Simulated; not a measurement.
Results of a calculation; reference values are marked as such.
Problem. All-electron atom: the fermium ion Fm81+ in [Ar] 3d1. Code: a radial shooting solver on a logarithmic mesh with Libxc functionals. Model: Dirac Kohn-Sham, PBE, spin-unpolarised, spherical densities, point nucleus; open shells are shared between the two j in proportion to 2j + 1. Some entries of the table are withheld. Estimate them.

orbital,occ.,eigenvalue (hartree),<r> (bohr),r(max) (bohr)
1s1/2,2,-5510.899,0.01196,0.006885
2s1/2,2,-1275.171,0.04903,0.04230
2p1/2,2,-1243.411,0.03922,0.02940
2p3/2,4,-1025.243,0.05037,0.03934
3s1/2,2,-496.3637,0.1229,0.1169
3p1/2,2,(1),0.1142,0.1073
3p3/2,4,(2),0.1315,0.1250
3d3/2,0.4,-411.4713,(3),0.09419
3d5/2,0.6,-399.6079,(4),0.09874

Solution. 
(1) 3p1/2 eigenvalue (hartree): -484.2927
(2) 3p3/2 eigenvalue (hartree): -426.1837
(3) 3d3/2 <r> (bohr): 0.1116
(4) 3d5/2 <r> (bohr): 0.1166

The calculation behind this needed 0.08 s of wall time on one thread (processor not recorded).
